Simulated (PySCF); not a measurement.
**What settings do to a single point of Dy(Cp)2H**

The sound run of Dy(Cp)2H (singlet in the valence; each metal's 4f electrons, 9 of them, lie in its core potential, out of spins and levels) uses PySCF 2.14.0, RKS TPSS, Dy lcecp-1-SVP with ECP55, C def2-SVP, H def2-SVP; non-relativistic Hamiltonian with scalar-relativistic core potentials where named; density fitting; no spin-orbit coupling, grid (50, 194), threshold 1e-8 Eh and 55 cycles, at the relaxed geometry:

```xyz
22

Dy    0.0000    0.0000   -0.2547
C     2.6443   -0.2928   -0.5503
C     2.4645    1.0205   -0.0314
C     1.9769    0.9102    1.3053
C     1.8566   -0.4763    1.6151
C     2.2642   -1.2184    0.4675
H     3.0150   -0.5430   -1.5461
H     2.6833    1.9509   -0.5633
H     1.7743    1.7396    1.9885
H     1.5392   -0.8946    2.5737
H     2.3176   -2.3089    0.3946
C    -2.6443    0.2928   -0.5503
C    -2.4645   -1.0205   -0.0314
C    -1.9769   -0.9102    1.3053
C    -1.8566    0.4763    1.6151
C    -2.2642    1.2184    0.4675
H    -3.0150    0.5430   -1.5461
H    -2.6833   -1.9509   -0.5633
H    -1.7743   -1.7396    1.9885
H    -1.5392    0.8946    2.5737
H    -2.3176    2.3089    0.3946
H     0.0000    0.0000   -2.2862
```

There Dy1 has a Mulliken charge of 0.67 e and the dipole about the centre of mass is 2.36 D. Each run below changes one thing and starts from free metal ions and neutral atoms unless it says otherwise; with 55 cycles, smearing, a level shift and second-order steps follow where DIIS fails, and their cycles count. Energy shifts count from the sound run. On f atoms grids over 110 angular points are at least (60, 302).

```
         change    outcome  cycles  energy shift (eV)  largest force component (eV/Å)  charge on Dy1 (e)  dipole about the centre of mass (D)
threshold 0.001  converged       6             0.0003                            0.01               0.67                                 2.36
```

(1) One further run converged with energy shift (eV) 8.22, largest force component (eV/Å) 3.23, charge on Dy1 (e) 0.81, dipole about the centre of mass (D) 2.27. Which change was it?
A. all coordinates × 1.12
B. charge changed by -3, spin kept, limit 68 cycles
C. start from the bare core Hamiltonian, limit 86 cycles

(2) And the other changes listed?

Forces carry noise of the integration grid, about 0.01 to 0.03 eV/Å.

No frequency check is given that shows the relaxed geometry to be a minimum. An lcecp potential fixes the number of 4f electrons, so in runs with it no electron can move into or out of that shell.

Answers

(1) A.

(2) 
| change | outcome | cycles | energy shift (eV) | largest force component (eV/Å) | charge on Dy1 (e) | dipole about the centre of mass (D) |
| --- | --- | --- | --- | --- | --- | --- |
| start from the bare core Hamiltonian, limit 86 cycles | converged | 15 | 0.0000 | 0.01 | 0.67 | 2.36 |
| charge changed by -3, spin kept, limit 68 cycles | refused | – | – | – | – | – |

Time and hardware: 5 of the runs behind this (PySCF; inputs of 22 atoms) took 20 s to 5.7 min of wall time each (median 32 s), on 4 threads of Arm Neoverse V2. The hosts were shared, so the times are rough.
